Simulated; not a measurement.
Results of a calculation; reference values are marked as such.
Orbital eigenvalues (eV) of neutral nobelium, [Rn] 5f14 7s2, at several levels of relativity; Dirac values are averaged over j with weights 2j + 1. Spin-unpolarised spherical Kohn-Sham, PBE, point nucleus unless stated (finite: rms radius 5.8989 fm), a radial shooting solver on a logarithmic mesh with Libxc functionals. A level marked "c x" has the speed of light scaled by that factor.

shell  non-rel.  scalar-rel.    Dirac  Dirac, finite nucleus  change of magnitude, last against first (%)
3d      -4811.4      -4806.8  -4785.5                -4786.4                                        -0.52
4s      -1514.8      -2053.0  -2041.9                -2035.1                                       +34.34
4p      -1361.1      -1520.3  -1558.4                -1558.4                                       +14.49
4d      -1073.0      -1069.2  -1064.2                -1064.5                                        -0.79
4f      -669.28      -618.92  -615.05                -615.27                                        -8.07
5s      -326.91      -473.84  -471.03                -469.14                                       +43.51
5p      -263.49      -302.34  -312.93                -312.94                                       +18.77
5d      -150.43      -146.50  -145.73                -145.82                                        -3.07
6s      -40.424      -64.007  -63.584                -63.233                                       +56.42
6p      -23.558      -25.603  -27.600                -27.624                                       +17.26
5f      -15.783      -5.7788  -5.5840                -5.6332                                       -64.31
7s      -3.3823      -4.1279  -4.1498                -4.1365                                       +22.30

Run times: 4 timed runs behind this took 0.11 to 0.19 s of wall time each, on one thread (processor not recorded).
